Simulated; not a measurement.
Reactions of BBrFH2N, SMILES `NB(F)Br`.

Computed with an electronic-structure code on PBE0-D4/def2-TZVP structures; ΔE is electronic, products minus reactants. CBS: MP2 limit from def2 TZ/QZ plus the TZ coupled-cluster correction, frozen cores. This one scheme is used for every species. DFT in def2-TZVPP. For Br, Mg outer-core shells are correlated without core-valence functions, which leaves a few kJ/mol of doubt a bond. Scalar relativity is left out up to krypton. One conformer a species, not always the lowest.

```tsv
reaction	PBE-D4 (kJ/mol)	CCSD(T)/CBS(def2) (kJ/mol)
`NB(F)Br` + HBr → `FB(Br)Br` + NH₃	51	53
`NB(F)Br` + HCl → `FB(Cl)Br` + NH₃	40	44
`NB(F)Br` + H₂S → `NB(S)Br` + H–F	63	65
`NB(F)Br` + `CBCC` → `NBBr` + `CBCCF`	190	197
`NB(F)Br` + `[OH][Mg][Br]` → `NB(O)F` + `[Br][Mg][Br]`	-120	-122
`NB(F)Br` + H₂ → `NBBr` + H–F	104	99
`NB(F)Br` + NH₃ → `NB(N)F` + HBr	-9	-12
`NB(F)Br` + `CO[Si]C` → `CB(N)F` + `CO[Si]Br`	-96	-93
`NB(F)Br` + HCl → `NB(F)Cl` + HBr	-10	-8
`NB(F)Br` + `O[SiH3]` → `O[SiH2]B(F)Br` + NH₃	127	138
```

Largest T1 diagnostic: 0.014, for `CO[Si]C`.

Wall-clock times of runs on species here: PBE0-D4/def2-TZVP vibrational analysis (21 runs), 0.15 s to 2.7 min each. They ran on 2 to 4 threads of various AMD EPYC, Arm Neoverse and Intel Xeon processors (where recorded). Some shared hosts; development build.
